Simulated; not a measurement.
Reactions of CH₃F₂In, SMILES `F[CH](F)[InH2]`.

Program: an electronic-structure code. Geometries: PBE0-D4/def2-TZVP. ΔE: electronic, gas phase. CBS: MP2 limit from def2 TZ/QZ plus the TZ coupled-cluster correction, frozen cores. This one scheme is used for every species, atoms too. Open shells (•) are unrestricted, without spin–orbit coupling. Spin–orbit coupling would lower the free atoms: a little for C, F; strongly for In. Elements past krypton have def2 core potentials. For In outer-core shells are correlated without core-valence functions, so the limit isn't a true one: a few kJ/mol of doubt a bond, and 10 to 20 or more in all where bonds break to atoms. One conformer a species, not always the lowest.

Q: Order these by ΔE at CCSD(T)/CBS, lowest first. (An estimate is asked.)
A. `F[CH](F)[InH2]` + `CBCl` → `C[B](Cl)[InH2]` + `FCF`
B. `F[CH](F)[InH2]` → `F[CH]F`• + `[InH2]`•
C. `F[CH](F)[InH2]` → `F[C]F` + `[InH3]`
D. `F[CH](F)[InH2]` + H₂O → `[OH][InH2]` + `FCF`
E. `F[CH](F)[InH2]` + `OC(F)F` → `FC(F)OC(F)F` + `[InH3]`
F. `F[CH](F)[InH2]` + CH₄ → `C[CH](F)[InH2]` + H–F
G. `F[CH](F)[InH2]` → `[CH]F` + `[F][InH2]`
H. `F[CH](F)[InH2]` → C• + 2 F• + 3 H• + In•

A: D (-91.4 kJ/mol), A (-38.2 kJ/mol), F (-27.0 kJ/mol), E (+6.7 kJ/mol), G (+218.0 kJ/mol), C (+227.1 kJ/mol), B (+255.8 kJ/mol), H (+2042.1 kJ/mol).

Largest T1 diagnostic: 0.018, for `[InH2]`•.

Wall-clock times of runs on species here: PBE0-D4/def2-TZVP vibrational analysis (17 runs), 0.8 s to 3.6 min each. They ran on 2 to 4 threads of various AMD EPYC and Arm Neoverse processors (where recorded), plus one NVIDIA H100 GPU for one of the runs. Some shared hosts and GPUs; development build.
